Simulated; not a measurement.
Reaction (ligand exchange at the Al–C bond): `[CH3][Al]([OH])[Br]` + HCl → `[OH][Al]([Cl])[Br]` + CH₄

Isolated molecules relaxed with PBE0-D4/def2-TZVP; ΔE leaves out vibrations. CCSD(T)/CBS adds triple-zeta CCSD(T) − MP2 to the extrapolated MP2 energy (def2 sets, frozen cores). This one scheme is used for every species. For Br outer-core shells are correlated without core-valence functions, which leaves a few kJ/mol of doubt a bond. Scalar relativity is left out up to krypton. One conformer a species, not always the lowest.

```tsv
species	CCSD(T)/CBS(def2) energy (Eh)
`[CH3][Al]([OH])[Br]`	-2931.11374
HCl	-460.38127
`[OH][Al]([Cl])[Br]`	-3351.09145
CH₄	-40.46206
```

Task: Work out ΔE.

Result: ΔE = (-3351.09145) + (-40.46206) − (-2931.11374) − (-460.38127) = -0.05850 Eh = -153.6 kJ/mol.

Largest T1 diagnostic among the species: 0.009.

From BLYP to BHLYP (50 % exact exchange), in def2-TZVPP and without D4, ΔE moves by −9.5 kJ/mol. At CCSD(T), def2-SVP lies −4.5 kJ/mol from the extrapolated value and def2-TZVPP +2.7 kJ/mol. In def2-TZVPP, CCSD(T) changes the Hartree–Fock value by +17.1 kJ/mol (the triples alone add +1.3 kJ/mol) and MP2 changes it by +12.5 kJ/mol.

Wall-clock times of runs on species here (2 to 8 atoms): PBE0-D4/def2-TZVPP single point (4 runs), 0.2 to 6 s each; PBE0-D4/def2-TZVP vibrational analysis (4 runs), 1.5 s to 2.7 min each. They ran on 2 to 4 threads of Arm Neoverse V2 (where recorded). Some hosts were shared with other jobs. The program was a development build.
